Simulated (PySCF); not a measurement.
One molecule, a ladder of functionals, a line

Molecule: `C[NH][GaH2-][AsH3+]`, CH9AsGaN.

Molfile (atoms numbered from 1):
```
CH9AsGaN
     RDKit          3D

 13 12  0  0  0  0  0  0  0  0999 V2000
   -1.7096    0.8387   -0.5133 C   0  0  0  0  0  0  0  0  0  0  0  0
   -1.1153   -0.2834    0.1621 N   0  0  0  0  0  0  0  0  0  0  0  0
   -0.0887   -1.6187   -0.5779 Ga  0  0  0  0  0  4  0  0  0  0  0  0
    2.1369    0.0746   -0.0038 As  0  0  0  0  0  4  0  0  0  0  0  0
   -1.3685    1.8183   -0.1227 H   0  0  0  0  0  0  0  0  0  0  0  0
   -2.8161    0.8423   -0.4616 H   0  0  0  0  0  0  0  0  0  0  0  0
   -1.4472    0.8163   -1.5833 H   0  0  0  0  0  0  0  0  0  0  0  0
   -1.3264   -0.3144    1.1534 H   0  0  0  0  0  0  0  0  0  0  0  0
    0.0218   -1.5984   -2.1412 H   0  0  0  0  0  0  0  0  0  0  0  0
    0.3003   -2.8039    0.3696 H   0  0  0  0  0  0  0  0  0  0  0  0
    2.0166    0.4591    1.4574 H   0  0  0  0  0  0  0  0  0  0  0  0
    3.6421    0.3069   -0.0813 H   0  0  0  0  0  0  0  0  0  0  0  0
    1.7604    1.4459   -0.5289 H   0  0  0  0  0  0  0  0  0  0  0  0
  1  2  1  0
  2  3  1  0
  3  4  1  0
  1  5  1  0
  1  6  1  0
  1  7  1  0
  2  8  1  0
  3  9  1  0
  3 10  1  0
  4 11  1  0
  4 12  1  0
  4 13  1  0
M  CHG  2   3  -1   4   1
M  END
```

GIAO shieldings (ppm, equivalent atoms averaged) in PySCF on the PBE0-D3(BJ)/def2-SVP geometry, basis pcSseg-1, gas phase, non-relativistic:

```csv
functional,exact exchange (%),σ(C1),σ(N2),σ(Ga3),σ(As4)
BLYP,0,136.1,185.7,1357.7,1757.4
BP86,0,141.0,192.7,1357.8,1792.7
PBE,0,141.6,193.5,1366.0,1800.4
PBE0,25,147.7,212.3,1433.4,1840.6
mPW1PW91,25,146.8,211.1,1428.9,1828.6
BHandHLYP,50,148.5,221.8,1492.1,1841.8
HF,100,158.3,248.5,1629.0,1915.0
```

(1) Fit each shielding as a line in the percentage of exact exchange.

(2) What does the line predict for B3LYP (20 %), and what does the run give?

Answers

(1) σ(C1) = 140.5 + 0.18 x (rms 2.1 ppm); σ(N2) = 192.8 + 0.58 x (rms 3.7 ppm); σ(Ga3) = 1361.4 + 2.67 x (rms 3.5 ppm); σ(As4) = 1788.7 + 1.28 x (rms 15.6 ppm). The functionals also differ in their semilocal parts, which the line can't hold; Hartree–Fock has no correlation at all.

(2) σ(C1): 144.1 predicted, 141.6 computed; σ(N2): 204.4 predicted, 201.7 computed; σ(Ga3): 1414.8 predicted, 1410.0 computed; σ(As4): 1814.3 predicted, 1793.4 computed ppm.

Run times: 8 timed runs behind this (inputs of 13 atoms) needed 13 to 30 s of wall time each (median 20 s), on one thread of Arm Neoverse V1. Among them: HF/pcSseg-1 NMR shielding, 13 s; BHandHLYP/pcSseg-1 NMR shielding, 19 s; PBE0/pcSseg-1 NMR shielding, 20 s; B3LYP/pcSseg-1 NMR shielding, 20 s; BP86/pcSseg-1 NMR shielding, 27 s; BLYP/pcSseg-1 NMR shielding, 30 s. This isn't a like-for-like benchmark. The hosts were shared, so the times are rough.
